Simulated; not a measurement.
Final energies of TaH3 in kcal/mol relative to the state "triplet", each level at its own relaxed geometry (unnamed code in def2-TZVP with def2 ECPs; no orbitals frozen; open shells unrestricted; singlets unrestricted at PBE, unrestricted at r2SCAN, unrestricted at B3LYP (VWN5), unrestricted at PBE0, unrestricted at CCSD(T)). Saddle points were followed down their imaginary modes. An optimiser finds the nearest stationary point, so a lower structure may exist.

A dagger marks a broken-symmetry M_S = 0 solution, which mixes the singlet with higher spin states; where it is the zero, the whole column rests on it.

The multiplicity alone is fixed; the levels may sit in different spatial states of the open shells.

CCSD(T) started from a stationary point reached with PBE0/def2-TZVP with def2 ECPs, and so inherits that basin.

The structure taken as zero, at CCSD(T)/def2-TZVP with def2 ECPs:

```xyz
4

Ta    -0.0129    -0.0212    -0.0001
H      1.7767     0.0029    -0.0174
H     -0.8085     1.5821    -0.0066
H     -0.9552    -1.5638     0.0241
```
Charge 0, spin multiplicity 3.

| state | ends at CCSD(T) as | PBE | r2SCAN | B3LYP (VWN5) | PBE0 | CCSD(T) |
|---|---|---|---|---|---|---|
| singlet | bonds of the start, trigonal planar (C2v) | 5.6† | 5.1† | 4.1† | 6.3† | 4.8† |
| triplet | bonds of the start, trigonal planar (C2v) | 0.0 | 0.0 | 0.0 | 0.0 | 0.0 |

Frozen orbitals beyond the core potentials: 0. Spin–orbit coupling is left out, which matters for heavy atoms.
singlet at CCSD(T): With <S²> = 0.96 for the reference, this M_S = 0 solution mixes singlet and triplet and is not a pure singlet.
